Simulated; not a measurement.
Results of a calculation; reference values are marked as such.
Question: Species: Cm-. Configuration: [Rn] 5f7 6d2 7s2. Code: a radial shooting solver on a logarithmic mesh with Libxc functionals. Model: scalar-relativistic Kohn-Sham, LDA (Slater exchange, Perdew-Wang correlation), spin-polarised, spherical densities, finite nucleus; open shells are filled with parallel spins first (spin-orbit coupling, left out, can overturn this in heavy ions); Fermi nuclear charge, rms radius 5.8153 fm; hard spherical wall at 2 bohr. Some entries of the table are withheld. Estimate them.

| orbital | occ. | eigenvalue (hartree) | <1/r> (bohr^-1) |
|---|---|---|---|
| 1s up | 1 | -4721.587 | 132.5 |
| 1s down | 1 | -4721.587 | 132.5 |
| 2s up | 1 | -894.0633 | 31.26 |
| 2s down | 1 | -894.0523 | 31.26 |
| 2p up | 3 | -731.1962 | 25.50 |
| 2p down | 3 | -731.1864 | 25.51 |
| 3s up | 1 | -225.6630 | 11.48 |
| 3s down | 1 | -225.6259 | 11.48 |
| 3p up | 3 | -180.9024 | 9.873 |
| 3p down | 3 | -180.8638 | 9.873 |
| 3d up | 5 | -144.3970 | 9.114 |
| 3d down | 5 | -144.3627 | 9.115 |
| 4s up | 1 | -55.85901 | 5.022 |
| 4s down | 1 | -55.82642 | 5.021 |
| 4p up | 3 | -41.27538 | 4.366 |
| 4p down | 3 | -41.24477 | 4.366 |
| 4d up | 5 | -27.42466 | 3.940 |
| 4d down | 5 | -27.39075 | 3.941 |
| 4f up | 7 | -13.04373 | 3.598 |
| 4f down | 7 | -12.99999 | 3.599 |
| 5s up | 1 | -9.85094 | 2.272 |
| 5s down | 1 | -9.72470 | 2.280 |
| 5p up | 3 | -5.34807 | 1.928 |
| 5p down | 3 | -5.19630 | 1.936 |
| 5d up | 5 | -0.88599 | 1.582 |
| 5d down | 5 | -0.71317 | 1.588 |
| 6s up | 1 | 1.26671 | 1.099 |
| 6s down | 1 | 1.44535 | 1.097 |
| 6p up | 3 | 2.82815 | 1.062 |
| 6p down | 3 | 2.99731 | 1.059 |
| 5f up | 7 | 3.20498 | 1.184 |
| 5f down | 0 | 3.39074 | 1.186 |
| 6d up | 2 | 4.96195 | 1.109 |
| 6d down | 0 | 5.11872 | 1.106 |
| 6f up | 0 | 7.92486 | 1.242 |
| 6f down | 0 | 8.07218 | 1.242 |
| 7s up | 1 | 8.42863 | 1.243 |
| 7s down | 1 | 8.57358 | 1.242 |
| 7p up | 0 | (1) | 1.267 |
| 7p down | 0 | (2) | 1.267 |
| 7d up | 0 | 13.22509 | 1.308 |
| 7d down | 0 | 13.36763 | 1.308 |

Answer: 
(1) 7p up eigenvalue (hartree): 10.57705
(2) 7p down eigenvalue (hartree): 10.72075

Run time: the run behind this took 0.38 s (wall time) on one thread (processor not recorded).
